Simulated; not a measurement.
## Molecular dynamics of Cl$_{2}$H$_{2}$OSn

input.yaml

```yaml
crystal:
  periodic: [false, false, false]
  atoms:
    - { symbol: Sn, position_ang: [-0.197294, 0.062207, 0.409487] }
    - { symbol: H, position_ang: [0.898891, -0.100936, 1.802215] }
    - { symbol: O, position_ang: [1.932813, -0.019056, 0.46544] }
    - { symbol: H, position_ang: [2.331173, -0.872094, 0.182367] }
    - { symbol: Cl, position_ang: [-0.813153, 1.894893, -0.985357] }
    - { symbol: Cl, position_ang: [-0.882631, -1.917115, -0.73395] }
basis:
  gaussian: { orbitals: def2-SVP }
hamiltonian:
  xc: pbe
md:
  timestep: 0.5
  n_steps: 200
  ensemble: nve
  temperature: 300.0
  initial_velocities: maxwell_boltzmann
  seed: 8008
```

Launched with:

```bash
$ dft run input.yaml --threads 2 --pin off --max-ram 3072MiB --backend cpu --events-out ev --progress --plain --runs-dir out
```

It starts at the highest image of a converged band. Of that band: Neighbouring images differ by up to 1.8 eV, so the band resolves the path poorly. A vibrational analysis at the climbing image gives one clearly imaginary mode, 1017i cm⁻¹: a first-order saddle point.

Output, in part (one step line in 7, the closing report, with atoms numbered from 0):

```
md step     0: t =     0.00 fs  T =   300.0 K  F+E_penalty+E_count = -32935.31038891 eV  E_kin = 0.155112 eV  conserved = -32935.15527691 eV  (28 SCF iters)
md step     7: t =     3.50 fs  T =   222.7 K  F+E_penalty+E_count = -32935.27013765 eV  E_kin = 0.115155 eV  conserved = -32935.15498264 eV  (29 SCF iters)
md step    14: t =     7.00 fs  T =   238.2 K  F+E_penalty+E_count = -32935.27821330 eV  E_kin = 0.123158 eV  conserved = -32935.15505553 eV  (29 SCF iters)
md step    21: t =    10.50 fs  T =   263.0 K  F+E_penalty+E_count = -32935.29107564 eV  E_kin = 0.135979 eV  conserved = -32935.15509712 eV  (29 SCF iters)
md step    28: t =    14.00 fs  T =   310.0 K  F+E_penalty+E_count = -32935.31502605 eV  E_kin = 0.160258 eV  conserved = -32935.15476775 eV  (29 SCF iters)
md step    35: t =    17.50 fs  T =   984.1 K  F+E_penalty+E_count = -32935.66228083 eV  E_kin = 0.508811 eV  conserved = -32935.15346985 eV  (28 SCF iters)
md step    42: t =    21.00 fs  T =  2752.8 K  F+E_penalty+E_count = -32936.60777604 eV  E_kin = 1.423316 eV  conserved = -32935.18445982 eV  (28 SCF iters)
md step    49: t =    24.50 fs  T =  3436.5 K  F+E_penalty+E_count = -32936.94459564 eV  E_kin = 1.776805 eV  conserved = -32935.16779101 eV  (29 SCF iters)
md step    56: t =    28.00 fs  T =   967.4 K  F+E_penalty+E_count = -32935.65301821 eV  E_kin = 0.500188 eV  conserved = -32935.15283028 eV  (28 SCF iters)
md step    63: t =    31.50 fs  T =  3638.6 K  F+E_penalty+E_count = -32937.04398114 eV  E_kin = 1.881310 eV  conserved = -32935.16267102 eV  (26 SCF iters)
md step    70: t =    35.00 fs  T =  3872.8 K  F+E_penalty+E_count = -32937.19954683 eV  E_kin = 2.002384 eV  conserved = -32935.19716299 eV  (26 SCF iters)
md step    77: t =    38.50 fs  T =  1442.9 K  F+E_penalty+E_count = -32935.89830341 eV  E_kin = 0.746061 eV  conserved = -32935.15224256 eV  (27 SCF iters)
md step    84: t =    42.00 fs  T =  3356.7 K  F+E_penalty+E_count = -32936.89361837 eV  E_kin = 1.735542 eV  conserved = -32935.15807609 eV  (25 SCF iters)
md step    91: t =    45.50 fs  T =  3042.4 K  F+E_penalty+E_count = -32936.75669478 eV  E_kin = 1.573055 eV  conserved = -32935.18363958 eV  (25 SCF iters)
md step    98: t =    49.00 fs  T =  1638.7 K  F+E_penalty+E_count = -32935.99913872 eV  E_kin = 0.847265 eV  conserved = -32935.15187384 eV  (26 SCF iters)
md step   105: t =    52.50 fs  T =  2913.4 K  F+E_penalty+E_count = -32936.66156228 eV  E_kin = 1.506341 eV  conserved = -32935.15522094 eV  (27 SCF iters)
md step   112: t =    56.00 fs  T =  2363.4 K  F+E_penalty+E_count = -32936.37659156 eV  E_kin = 1.221970 eV  conserved = -32935.15462174 eV  (26 SCF iters)
md step   119: t =    59.50 fs  T =  1755.9 K  F+E_penalty+E_count = -32936.05974336 eV  E_kin = 0.907895 eV  conserved = -32935.15184851 eV  (27 SCF iters)
md step   126: t =    63.00 fs  T =  2493.2 K  F+E_penalty+E_count = -32936.44281578 eV  E_kin = 1.289067 eV  conserved = -32935.15374869 eV  (29 SCF iters)
md step   133: t =    66.50 fs  T =  1702.9 K  F+E_penalty+E_count = -32936.00178709 eV  E_kin = 0.880489 eV  conserved = -32935.12129786 eV  (26 SCF iters)
md step   140: t =    70.00 fs  T =  1972.2 K  F+E_penalty+E_count = -32936.17244380 eV  E_kin = 1.019711 eV  conserved = -32935.15273272 eV  (27 SCF iters)
md step   147: t =    73.50 fs  T =  1918.0 K  F+E_penalty+E_count = -32936.14403675 eV  E_kin = 0.991704 eV  conserved = -32935.15233310 eV  (27 SCF iters)
md step   154: t =    77.00 fs  T =  1497.9 K  F+E_penalty+E_count = -32935.89199732 eV  E_kin = 0.774498 eV  conserved = -32935.11749930 eV  (28 SCF iters)
md step   161: t =    80.50 fs  T =  2133.0 K  F+E_penalty+E_count = -32936.25589520 eV  E_kin = 1.102857 eV  conserved = -32935.15303784 eV  (27 SCF iters)
md step   168: t =    84.00 fs  T =  1506.1 K  F+E_penalty+E_count = -32935.93094536 eV  E_kin = 0.778721 eV  conserved = -32935.15222426 eV  (27 SCF iters)
md step   175: t =    87.50 fs  T =  1524.5 K  F+E_penalty+E_count = -32935.93372334 eV  E_kin = 0.788238 eV  conserved = -32935.14548563 eV  (29 SCF iters)
md step   182: t =    91.00 fs  T =  2315.2 K  F+E_penalty+E_count = -32936.35207996 eV  E_kin = 1.197031 eV  conserved = -32935.15504885 eV  (27 SCF iters)
md step   189: t =    94.50 fs  T =  1244.3 K  F+E_penalty+E_count = -32935.79502627 eV  E_kin = 0.643373 eV  conserved = -32935.15165342 eV  (29 SCF iters)
md step   196: t =    98.00 fs  T =  1725.7 K  F+E_penalty+E_count = -32936.05689505 eV  E_kin = 0.892255 eV  conserved = -32935.16464013 eV  (28 SCF iters)
md step   200: t =   100.00 fs  T =  3601.6 K  F+E_penalty+E_count = -32937.05504307 eV  E_kin = 1.862184 eV  conserved = -32935.19285863 eV  (29 SCF iters)
Total energy: -32937.05507786 eV, -1210.4144485737 hartree
Atom 0 at    -0.432688     0.073732     0.456176 Å, force     0.080119     0.064960     0.179449 eV/Å
Atom 1 at     2.801910     0.025448     0.026391 Å, force    -0.868033    -0.013943    -1.151449 eV/Å
Atom 2 at     3.465789    -0.117543     0.685379 Å, force     0.927598     1.886613     0.855954 eV/Å
Atom 3 at     3.457280    -1.035437     0.883947 Å, force    -0.158523    -1.877591     0.215331 eV/Å
Atom 4 at    -0.821718     1.894886    -1.088057 Å, force     0.006231    -0.125640    -0.028084 eV/Å
Atom 5 at    -0.863792    -1.910202    -0.856311 Å, force     0.012607     0.065600    -0.071202 eV/Å
Dipole moment:    -0.003675    -0.228263     0.441411 e Å
```

The run went to its last step. The conserved energy wandered by up to 7.8 meV per atom (net -6.3 meV per atom), which is poor conservation. The kinetic energy rose, since the run started high on the potential surface and went downhill. It ends in pieces (Cl2Sn + H2O), so much of that is their flight and rotation, not heat. A run of 0.1 ps of so small a system gives no equilibrium averages. The orbitals stay closed-shell, which can raise the energy where a bond breaks towards radicals; this wasn't checked here.

Between its relaxed ends the band would form H2–O3 and break Sn1–H2. These pairs go: H2–O3 1.69 → 0.95 Å, Sn1–H2 1.78 → 3.26 Å. In the last frame they stand as after the step (other bonds may differ from the relaxed reactants and products). These pairs come and go: their bonding changes 16 times, last at 96 of 100 fs, so the outcome isn't settled. Also parted: Sn1–O3 2.13 → 3.91 Å. It ends as Cl2Sn + H2O. Pairs count as bonded within 1.25 times the sum of covalent radii (0.12 Å more for H–H).

Last frame:

```xyz
6
Properties=species:S:1:pos:R:3
Sn -0.433 0.074 0.456
H 2.802 0.025 0.026
O 3.466 -0.117 0.685
H 3.457 -1.035 0.884
Cl -0.822 1.895 -1.088
Cl -0.864 -1.910 -0.856
```

Run time: 4.8 min on 2 threads of Arm Neoverse V1 (shared host), peak memory 0.12 GiB.
